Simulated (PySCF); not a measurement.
The isolated species `CC(C)(C#N)CC(Cl)Cl` is ionised with synchrotron light (hν = 2100.0 eV). Calculated photoelectron kinetic energies of its computed core levels, recoil neglected:

| line | kinetic energy (eV) |
| --- | --- |
| 1 | 1893.68 |
| 2 | 1892.03 |
| 3 | 1808.79 |
| 4 | 1808.26 |
| 5 | 1807.71 |
| 6 | 1807.44 |
| 7 | 1805.98 |
| 8 | 1694.87 |

Level of theory: delta-SCF UKS SCAN, pcX-2 on the ionised atom, pcseg-1 elsewhere, spin-free X2C (PySCF).

Problem. Convert to binding energies and name the level and atom behind each line. Numbering: `[CH3:1][C:2]([CH3:3])([C:4]#[N:5])[CH2:6][CH:7]([Cl:8])[Cl:9]`.

Solution. Against the vacuum level, binding energy = hν − kinetic energy.

```
line  binding energy (eV)     level    atoms                   environment
   1               206.32  Cl 2p3/2  Cl8/Cl9                alkyl chlorine
   2               207.97  Cl 2p1/2  Cl8/Cl9                alkyl chlorine
   3               291.21      C 1s    C1/C3                 methyl carbon
   4               291.74      C 1s       C6              chain CH2 carbon
   5               292.29      C 1s       C4                nitrile carbon
   6               292.56      C 1s       C2  sp3 carbon next to a nitrile
   7               294.02      C 1s       C7                  CHCl2 carbon
   8               405.13      N 1s       N5              nitrile nitrogen
```

Out of reach at this photon energy: Cl 1s (2828.9 eV).

Problem. Where does line 7 move with hν = 1000.0 eV?

Solution. To 1000.0 − 294.02 = 705.98 eV; every photoline shifts by the change in photon energy, -1100.0 eV.

Lowest listed C 1s: C1/C3, bonded to C and 3 H. Highest, 2.81 eV above it: C7, bonded to 2 Cl, C and H.

Problem. Give the binding energy of C 1s of C7 in hartree and in kJ/mol.

Solution. 294.02 eV = 10.8050 Eh = 28369 kJ/mol.

Other core shells, valence and Auger electrons aren't listed. One atom of each set of topologically equivalent atoms was ionised and stands for the set; in this conformer not all members are related by symmetry, and their own values weren't computed. For 2p shells one spin-free hole was relaxed; a mean-field spin–orbit operator and the ground-state splitting of the three 2p orbitals were then diagonalised within the shell. The shell's mean is (2 × 2p3/2 + 2p1/2)/3, and the degeneracies 2j + 1 give areas of 2:1. 2p1/2 minus 2p3/2 (ligand field included): Cl 1.65 eV. The structure is a single PBE0-D3(BJ)/def2-SVP conformer in the gas phase; no vibrational or solvent corrections.

The run took 4.5 min wall on Arm Neoverse N1, one thread (shared host), and the process peaked at 0.62 GiB of memory.

Shape of the structure used: `[CH3:1][C:2]([CH3:3])([C:4]#[N:5])[CH2:6][CH:7]([Cl:8])[Cl:9]`: C1–C2–C6–C7 -68°, C2–C6–C7–Cl8 -162°.
